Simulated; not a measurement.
The numbers below are computed, except where a source is named.
Question: Ionisation of Pa3+, [Rn] 5f2, to Pa4+, [Rn] 5f1, under several functionals. Dirac Kohn-Sham, spin-unpolarised, spherical densities, finite nucleus; open shells are shared between the two j in proportion to 2j + 1; a radial shooting solver on a logarithmic mesh with Libxc functionals. The NIST Atomic Spectra Database gives 30.9 eV (semi-empirical). Rank these functionals by the error of their Delta-SCF ionisation energy: exchange-only LDA; SOGGA; exchange-only PBE; Wu-Cohen GGA; AM05.

Answer: From best to worst: AM05 30.841 eV (-0.059); Wu-Cohen GGA 30.817 eV (-0.083); SOGGA 30.730 eV (-0.170); exchange-only PBE 29.461 eV (-1.439); exchange-only LDA 29.396 eV (-1.504). Spin polarisation and multiplet splitting are left out, so open shells lie too high by an amount that depends on their filling. Sharing an open shell by 2j + 1 raises it above the true ground level by a part of the spin-orbit splitting, which enters the differences from NIST.

Beside tabulated values, note that spin-unpolarised runs miss the spin-polarisation part of the exchange energy of open shells.

Cost: 10 timed runs behind this took 0.23 to 0.26 s of wall time each (median 0.25 s), on one thread of Arm Neoverse N1. The hosts were shared with other jobs, which can slow a run.
